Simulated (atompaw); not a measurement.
## Scattering properties, PAW (atompaw) potential for Cm

```
Element                 : curium
Generator               : atompaw 4.2.0.5
Type                    : PAW
Functional              : PBE
Relativity              : scalar-relativistic
Frozen core             : [Xe] 4f14 5d10
Valence charge          : 18
Reference configuration : 5f7 6s2 6p6 6d1 7s1.5 7p0 (charge +0.5)
Partial waves           : 6s (bound); 7s (bound); 6p (bound); 7p (bound, empty); 6d (bound); 6d channel at 4 Ry; 5f (bound); 5f channel at -0.1 Ry
Local potential         : troulliermartins scheme with l = 4 at 0 Ry, radius 2.20 bohr
Core correction         : smooth core density matched at 2.04 bohr
Augmentation charge     : gaussian compensation charge, radius 2.35 bohr; PAW radius 3.00 bohr; waves and projectors: bloechl
```

The phase is arctan(r·u′/u) with u = r·R(r), unwrapped; energies in Ry, scanned from -6 to 5 Ry. A pole is an energy at which the radial function vanishes at the test radius. The pseudo phase is shifted by a multiple of π to meet the all-electron one at the reference energy, and phase errors are pseudo minus all-electron; the curves can meet again beyond the range given. Levels narrower than the energy grid can be missing from the lists of poles.

| channel | radius (bohr) | reference energy (Ry) | poles, all-electron | poles, pseudo | unbroken range about the reference energy with phases within 0.05 rad | phase error 1 Ry above the reference energy (rad) |
| --- | --- | --- | --- | --- | --- | --- |
| s | 3.02 | -0.52 | -4.32, 1.78 | -4.32, 0.26, 2.32 | below -0.2 | -2.799 |
| p | 3.02 | -0.23 | -1.97, 3.59 | -1.97, 2.19 | below 0.6 | -0.090 |
| d | 3.02 | -0.35 | 0.51 | 0.50 | the whole range | -0.003 |
| f | 3.02 | -0.72 | -0.67, 3.47 | -0.67, 3.78 | below 1.4 | +0.000 |

Phases in the s channel:

| E (Ry) | all-electron | pseudo |
| --- | --- | --- |
| -6.00 | 1.417 | 1.416 |
| -5.76 | 1.412 | 1.411 |
| -5.52 | 1.407 | 1.406 |
| -5.28 | 1.400 | 1.399 |
| -5.04 | 1.392 | 1.390 |
| -4.80 | 1.379 | 1.377 |
| -4.56 | 1.344 | 1.342 |
| -4.32 | -1.564 | -1.565 |
| -4.08 | -1.726 | -1.728 |
| -3.84 | -1.749 | -1.751 |
| -3.60 | -1.764 | -1.766 |
| -3.36 | -1.777 | -1.779 |
| -3.12 | -1.790 | -1.793 |
| -2.88 | -1.805 | -1.808 |
| -2.64 | -1.822 | -1.826 |
| -2.40 | -1.843 | -1.847 |
| -2.16 | -1.868 | -1.873 |
| -1.92 | -1.900 | -1.906 |
| -1.68 | -1.943 | -1.949 |
| -1.44 | -2.002 | -2.009 |
| -1.20 | -2.091 | -2.099 |
| -0.96 | -2.237 | -2.244 |
| -0.72 | -2.503 | -2.507 |
| -0.48 | -3.009 | -3.009 |
| -0.24 | -3.666 | -3.691 |
| 0.00 | -4.103 | -4.189 |
| 0.24 | -4.331 | -4.641 |
| 0.48 | -4.460 | -7.269 |
| 0.72 | -4.542 | -7.556 |
| 0.96 | -4.598 | -7.656 |
| 1.20 | -4.641 | -7.716 |
| 1.44 | -4.674 | -7.758 |
| 1.68 | -4.702 | -7.791 |
| 1.92 | -4.726 | -7.817 |
| 2.16 | -4.748 | -7.840 |
| 2.40 | -4.769 | -7.860 |
| 2.64 | -4.790 | -7.879 |
| 2.88 | -4.811 | -7.896 |
| 3.12 | -4.834 | -7.914 |
| 3.36 | -4.859 | -7.932 |
| 3.60 | -4.888 | -7.950 |
| 3.84 | -4.925 | -7.971 |
| 4.08 | -4.971 | -7.995 |
| 4.32 | -5.037 | -8.023 |
| 4.56 | -5.135 | -8.059 |
| 4.80 | -5.303 | -8.107 |

Cost: the atompaw run behind this took 10 s (wall time) on one thread (processor not recorded).
